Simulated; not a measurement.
Reactions of C2H7BS (`BCCS`).

Computed with an electronic-structure code on PBE0-D4/def2-TZVP structures; ΔE is electronic, products minus reactants. CBS: MP2 limit from def2 TZ/QZ plus the TZ coupled-cluster correction, frozen cores. This one scheme is used for every species. DFT in def2-TZVPP. One conformer a species, not always the lowest.

```json
{"reaction": "`BCCS` + `[SiH3][SiH2]S` → `BCS[SiH2][SiH3]` + CH₃SH", "ωB97M-V (kJ/mol)": "11", "HF/CBS(def2) (kJ/mol)": "15", "CCSD/CBS(def2) (kJ/mol)": "13", "PBE-D4 (kJ/mol)": "7", "CCSD(T)/CBS(def2) (kJ/mol)": "11"}
{"reaction": "`BCCS` + `C=C=N` → `C=C=NCS` + `BC`", "ωB97M-V (kJ/mol)": "17", "HF/CBS(def2) (kJ/mol)": "14", "CCSD/CBS(def2) (kJ/mol)": "18", "PBE-D4 (kJ/mol)": "13", "CCSD(T)/CBS(def2) (kJ/mol)": "17"}
{"reaction": "`BCCS` → `CB(C)S`", "ωB97M-V (kJ/mol)": "-204", "HF/CBS(def2) (kJ/mol)": "-188", "CCSD/CBS(def2) (kJ/mol)": "-201", "PBE-D4 (kJ/mol)": "-211", "CCSD(T)/CBS(def2) (kJ/mol)": "-203"}
{"reaction": "`BCCS` + CH₃OH → `COCCS` + BH₃", "ωB97M-V (kJ/mol)": "68", "HF/CBS(def2) (kJ/mol)": "58", "CCSD/CBS(def2) (kJ/mol)": "70", "PBE-D4 (kJ/mol)": "74", "CCSD(T)/CBS(def2) (kJ/mol)": "70"}
```

Largest T1 diagnostic: 0.015, for `C=C=N`.

Wall-clock times of runs on species here (4 to 14 atoms): PBE-D4/def2-TZVPP single point (11 runs), 0.4 to 4.1 s each; PBE0-D4/def2-TZVP vibrational analysis (10 runs), 3.5 s to 4.6 min each. They ran on 2 to 4 threads of various Arm Neoverse and Intel Xeon processors (where recorded). Some hosts were shared, and the program was a development build.
